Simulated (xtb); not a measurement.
Intended: C2H6Cd, charge +1, doublet, at a GFN2-xTB geometry (such geometries of metal compounds can be far from the true shape) (a state made from the parent by changing its charge; the spin is typed, not shown lowest), atoms displaced at random by about 0.06 Å a coordinate, GFN2-xTB (xtb 6.7.1).

Here is a job for xtb.
```
$ xtb mol.xyz --gfn 2 --chrg 1 --uhf 1 --opt --iterations 3 --json

# file mol.xyz
9

Cd    -0.08649734    -0.07449872     0.00424018
C      1.69995672     0.32308480    -1.44151822
H      2.36870455    -0.58373449    -1.24680291
H      2.18089429     1.33250053    -1.17813863
H      1.29078001     0.27077997    -2.34963631
C     -1.63696535    -0.25072159     1.30045772
H     -2.06847217    -1.26237104     1.13510563
H     -2.31046411     0.56449160     1.28822706
H     -1.25683527    -0.32372183     2.41666158
```

What the program printed (banner, timings and long lists left out):

```
          :  -> wf. convergence          0.1000000E-03 e    :
          :  Broyden damping             0.4000000          :
          :  net charge                          1          :
          :  unpaired electrons                  1          :
          ...................................................

 iter      E             dE          RMSdq      gap      omega  full diag
   1     -7.4573309 -0.745733E+01  0.182E+01    4.18       0.0  T
   2     -7.4711340 -0.138031E-01  0.825E+00    4.57       1.0  T
   3     -7.4506964  0.204375E-01  0.300E+00    3.83       1.0  T

   *** convergence criteria cannot be satisfied within 3 iterations ***

         #    Occupation            Energy/Eh            Energy/eV
      -------------------------------------------------------------
         1        2.0000           -0.7834446             -21.3186
         2        2.0000           -0.7771295             -21.1468
         3        2.0000           -0.6762048             -18.4005
         4        2.0000           -0.6675900             -18.1660
         5        2.0000           -0.6644062             -18.0794
         6        2.0000           -0.6587130             -17.9245
         7        2.0000           -0.6434354             -17.5088
ERROR STOP

Error termination. Backtrace:
         8        1.0000           -0.5571638             -15.1612 (HOMO)
         9                         -0.4162676             -11.3272 (LUMO)
        10                         -0.2593077              -7.0561
        11                         -0.2583476              -7.0300
        12                         -0.1507021              -4.1008
        13                         -0.0882228              -2.4007
       ...                                ...                  ...
        18                          0.8127708              22.1166
      -------------------------------------------------------------
                  HL-Gap            0.1408962 Eh            3.8340 eV
             Fermi-level           -0.5435076 Eh          -14.7896 eV

########################################################################
[ERROR] Program stopped due to fatal error
-3- Single point calculation terminated
-2- xtb_calculator_singlepoint: Electronic structure method terminated
-1- scf: Self consistent charge iterator did not converge
########################################################################

abnormal termination of xtb
```

Why isn't this the intended calculation, and what should change?

--iterations 3 is too few SCF cycles. The run doesn't converge: `-1- scf: Self consistent charge iterator did not converge`. Mend: leave the default.
```diff
-$ xtb mol.xyz --gfn 2 --chrg 1 --uhf 1 --opt --iterations 3 --json
+$ xtb mol.xyz --gfn 2 --chrg 1 --uhf 1 --opt --json
```
The mended run converges to -7.39172 Eh.
